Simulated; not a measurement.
These are the eigenvalues of the occupied orbitals of an atom or ion with whole-number occupations (eV). All-electron calculation, scalar-relativistic Kohn-Sham, SCAN, spin-polarised, spherical densities, finite nucleus; meta-GGA in the generalised Kohn-Sham scheme; Fermi nuclear charge, rms radius of each element as measured or else 0.836 A^(1/3) + 0.57 fm. Program: a radial shooting solver on a logarithmic mesh with Libxc functionals.

| orbital | eigenvalue |
|---|---|
| 1s up | -217489.0 |
| 1s down | -217489.0 |
| 2s up | -45377.86 |
| 2s down | -45377.80 |
| 2p up | -32891.22 |
| 2p down | -32891.15 |
| 3s up | -12333.48 |
| 3s down | -12333.44 |
| 3p up | -9018.408 |
| 3p down | -9018.360 |
| 3d up | -7190.808 |
| 3d down | -7190.740 |
| 4s up | -3631.944 |
| 4s down | -3631.841 |
| 4p up | -2561.100 |
| 4p down | -2561.031 |
| 4d up | -1864.492 |
| 4d down | -1864.407 |
| 4f up | -1243.921 |
| 4f down | -1243.828 |
| 5s up | -1001.767 |
| 5s down | -1001.554 |
| 5p up | -642.7132 |
| 5p down | -642.5939 |
| 5d up | -383.5793 |
| 5d down | -383.4711 |
| 6s up | -214.4353 |
| 6s down | -213.7064 |
| 5f up | -150.1752 |
| 5f down | -149.9643 |
| 6p up | -112.3292 |
| 6p down | -111.3085 |
| 6d up | -39.5760 |
| 6d down | -38.7756 |
| 7s up | -31.1897 |
| 7s down | -30.4680 |
| 7p up | -11.1780 |
| 7p down | -10.0123 |
| 7d up | -0.6827 |

Which element is it, and in what charge state? The configuration may be excited. Open shells, if any, are filled with parallel spins first.

Answer. Z = 117, tennessine, charge 0: Ts in [Rn] 5f14 6d9 7s2 7p5 7d1. The list shows which subshells hold electrons but not how many an open one holds; the 1s level, -7992.6 hartree, gives Z - s = 126.4 by -(Z - s)^2/2, which with screening and relativity narrows Z to a few neighbours, and the depths of the outer levels then fix element, charge and occupations together.

Time and hardware: the run behind this took 0.51 s on one thread (processor not recorded).
